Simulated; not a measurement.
Pu IV, configuration [Rn] 5f4 6f1 (not the ground configuration).

All-electron calculation, scalar-relativistic Kohn-Sham, PBE, spin-polarised, spherical densities, point nucleus; open shells are filled with parallel spins first (spin-orbit coupling, left out, can overturn this in heavy ions). Program: a radial shooting solver on a logarithmic mesh with Libxc functionals.

Energy parts (eV):
part                       energy
total                  -804610.29
kinetic                 956819.51
electron-nucleus      -2043329.91
Hartree                 295222.86
exchange-correlation    -13322.75

Orbitals (lengths in bohr, moments of r in powers of bohr; r(90%) holds 90 % of the orbital's charge):
orbital  occ.  eigenvalue (eV)  r(90%)      <r>   <1/r>       <r^4>
1s down     1        -122447.5  0.0245  0.01320   128.1   1.737e-07
1s up       1        -122447.5  0.0245  0.01320   128.1   1.737e-07
2s up       1        -23112.68  0.0867  0.05542   30.17  0.00002355
2s down     1        -23112.67  0.0867  0.05542   30.17  0.00002355
2p up       3        -19041.59  0.0851  0.05200   24.83  0.00002200
2p down     3        -19041.58  0.0851  0.05200   24.83  0.00002199
3s up       1        -5903.381   0.210   0.1431   11.09   0.0008300
3s down     1        -5902.922   0.210   0.1430   11.09   0.0008299
3p up       3        -4780.077   0.221   0.1479   9.597    0.001009
3p down     3        -4779.595   0.221   0.1479   9.598    0.001009
3d up       5        -3842.426   0.208   0.1347   8.881   0.0007814
3d down     5        -3842.052   0.208   0.1347   8.882   0.0007813
4s up       1        -1550.151   0.442   0.3091   4.846     0.01658
4s down     1        -1549.854   0.442   0.3091   4.845     0.01659
4p up       3        -1183.774   0.482   0.3340   4.234     0.02334
4p down     3        -1183.530   0.482   0.3340   4.233     0.02333
4d up       5        -827.7292   0.512   0.3462   3.824     0.02914
4d down     5        -827.4601   0.511   0.3462   3.824     0.02911
4f up       7        -454.5136   0.526   0.3404   3.484     0.03241
4f down     7        -454.0756   0.526   0.3403   3.484     0.03232
5s up       1        -375.6446   0.901   0.6390   2.199      0.2910
5s down     1        -374.1467   0.899   0.6379   2.205      0.2887
5p up       3        -261.3095    1.02   0.7204   1.890      0.4821
5p down     3        -259.3212    1.02   0.7187   1.896      0.4779
5d up       5        -144.0414    1.22   0.8394   1.578      0.9572
5d down     5        -141.5897    1.22   0.8374   1.584      0.9515
6s up       1         -84.0612    1.94    1.375  0.9617       6.261
6s down     1         -81.6551    1.96    1.384  0.9544       6.432
6p up       3         -55.0822    2.36    1.659  0.7799       13.62
6p down     3         -53.2174    2.39    1.675  0.7705       14.17
5f up       4         -37.5535    1.91    1.224   1.068       5.917
5f down     0         -35.0139    1.95    1.240   1.059       6.416
6d up       0         -27.8345    3.37    2.302  0.5518       54.83
6d down     0         -26.6434    3.39    2.326  0.5436       56.18
7s up       0         -26.2252    4.31    3.053  0.4178       149.2
7s down     0         -25.2046    4.26    3.039  0.4192       143.8
7p up       0         -19.4553    5.29    3.777  0.3336       342.3
6f up       1         -11.7162    6.49    4.504  0.2745       749.6
7f up       0          -6.6915    11.4    8.036  0.1686        7371

The highest occupied level is 6f up at -11.716 eV. The configuration is held as typed, so some empty levels lie below it. The density falls to 0.001 e/bohr^3 at r = 4.64 bohr. Summed over all electrons, <r^2> = 69.73 bohr^2, which gives a Langevin (diamagnetic) susceptibility term of -55.2 x 10^-6 cm^3/mol.

Time and hardware: the run behind this took 0.56 s of wall time on one thread (processor not recorded).
